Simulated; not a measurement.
Reactions of CH$_{5}$AlBF, SMILES `C[BH][AlH][F]`.

Computed with an electronic-structure code on PBE0-D4/def2-TZVP structures; ΔE is electronic, products minus reactants. CCSD(T)/CBS is the MP2 limit (def2-TZVPP, def2-QZVPP) plus CCSD(T) − MP2 in def2-TZVPP, frozen cores. This one scheme is used for every species. DFT in def2-TZVPP. B3LYP here is the variant with VWN-RPA as its local correlation; programs differ in this. For Ge outer-core shells are correlated without core-valence functions, which leaves a few kJ/mol of doubt a bond. Scalar relativity is left out up to krypton. Each species was taken in one conformer, which may not be the lowest.

| reaction | CCSD(T)/CBS(def2) (kcal/mol) |
| --- | --- |
| `C[BH][AlH][F]` + `CNCO` → `C[NH][AlH][F]` + `CBCO` | -39.9 |
| `C[BH][AlH][F]` + `[SH][GeH3]` → `CB[S][GeH3]` + `[F][AlH2]` | -31.3 |
| `C[BH][AlH][F]` + `O[SiH2]F` → `CBO[SiH2]F` + `[F][AlH2]` | ? |
| `C[BH][AlH][F]` + `C=C(O)[SiH3]` → `C=C([SiH3])[O][AlH][F]` + `BC` | -40.7 |
| `C[BH][AlH][F]` + `CBF` → `CBB(C)F` + `[F][AlH2]` | -1.1 |
| `C[BH][AlH][F]` + CH₃OH → `C[O][AlH][F]` + `BC` | ? |
| `C[BH][AlH][F]` + silanol → `[F][AlH][O][SiH3]` + `BC` | -47.6 |
| `C[BH][AlH][F]` + `FCS` → `CBSCF` + `[F][AlH2]` | -31.7 |
| `C[BH][AlH][F]` + `BS` → `BSBC` + `[F][AlH2]` | ? |
| `C[BH][AlH][F]` + H–F → `CBF` + `[F][AlH2]` | -43.4 |

(1) Fill in the missing values. (An estimate is asked.)

Largest T1 diagnostic: 0.015, for `BS`.

Answers

(1) Computed: `C[BH][AlH][F]` + `O[SiH2]F` → `CBO[SiH2]F` + `[F][AlH2]`: -41.2 kcal/mol; `C[BH][AlH][F]` + CH₃OH → `C[O][AlH][F]` + `BC`: -41.2 kcal/mol; `C[BH][AlH][F]` + `BS` → `BSBC` + `[F][AlH2]`: -25.1 kcal/mol.

Wall-clock times of runs on species here (2 to 12 atoms): PBE0-D4/def2-TZVPP single point (23 runs), 0.15 to 4.4 s each; PBE0-D4/def2-TZVP relaxation (23 runs), 0.76 to 55 s each; MP2/def2-QZVPP single point (16 runs), 4.3 to 34 s each; PBE0-D4/def2-TZVP vibrational analysis (18 runs), 1.2 s to 2.5 min each. They ran on 2 to 4 threads of various AMD EPYC, Arm Neoverse and Intel Xeon processors (where recorded). Some hosts were shared, and the program was a development build.
